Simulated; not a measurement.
Abridged output of a molecular run:

```
Functional definition: HF
1557 factors; integrals over basis functions are off by at most 9.6e-4 eV
mean field evaluation 1: about -93391.5701 eV, gradient 2.2e1 eV
mean field evaluation 2: about -93391.8576 eV, gradient 2.2e1 eV
mean field evaluation 4: about -93393.7257 eV, gradient 4.0e0 eV
mean field evaluation 8: about -93393.7926 eV, gradient 3.2e-1 eV
mean field evaluation 16: about -93393.7933 eV, gradient 2.2e-6 eV
mean field -93393.79333282 eV, -3432.1586003944 hartree, gradient 2.2e-6 eV, S^2 0.000000; 0 other end points of the search recorded, 0 dependent functions left out
25 core orbitals not correlated: weight in the atoms' cores, before any rotation towards them, 1.000 or more for the frozen orbitals, at most 0.000 for the correlated occupied ones
reference -93393.79333282 eV, -3432.1586003944 hartree; 21, 21 occupied and 215, 215 virtual orbitals, 1557 factors
second order -26.88063570 eV of doubles, -0.00000000 eV of singles
cycle   1  -27.55914744 eV  change   -6.8e-1 eV  update   1.2e-1
cycle   2  -28.32330023 eV  change   -7.6e-1 eV  update   3.3e-2
cycle   3  -28.44142226 eV  change   -1.2e-1 eV  update   1.5e-2
cycle   4  -28.43033011 eV  change    1.1e-2 eV  update   3.4e-3
cycle   5  -28.42955222 eV  change    7.8e-4 eV  update   1.4e-3
cycle   6  -28.42934107 eV  change    2.1e-4 eV  update   3.8e-4
cycle   7  -28.42922153 eV  change    1.2e-4 eV  update   1.6e-4
cycle   8  -28.42924261 eV  change   -2.1e-5 eV  update   4.9e-5
perturbative correction -1.26616745 eV, -0.0465307954 hartree
Total energy: -93423.48874288 eV, -3433.2498865858 hartree
```

Its atoms:

```xyz
9

S     0.285    0.793    2.156
Ge   -0.631   -0.431    0.567
C     0.085    0.140   -1.196
Cl    1.843   -0.098   -1.221
Cl   -0.354    1.815   -1.546
H     1.524    0.336    1.907
H    -2.140   -0.163    0.608
H    -0.293   -1.922    0.726
H    -0.319   -0.469   -2.003
```

(1) Which basis set was used?
A. cc-pV(Q+d)Z
B. def2-TZVPPD
C. def2-QZVPP
D. def2-TZVPP

(2) Write the keys of the input that set method, charge and spin (a neutral closed shell needs none for the last two).

Answers

(1) D. It gives 261 functions.

(2) 
```yaml
correlation: {method: ccsd_t}
```

Wall-clock time of a run on this molecule (9 atoms): CCSD(T)/def2-TZVPP single point, 5.6 min. It ran on 4 threads of Arm Neoverse V1. The host was shared with other jobs. The program was a development build.
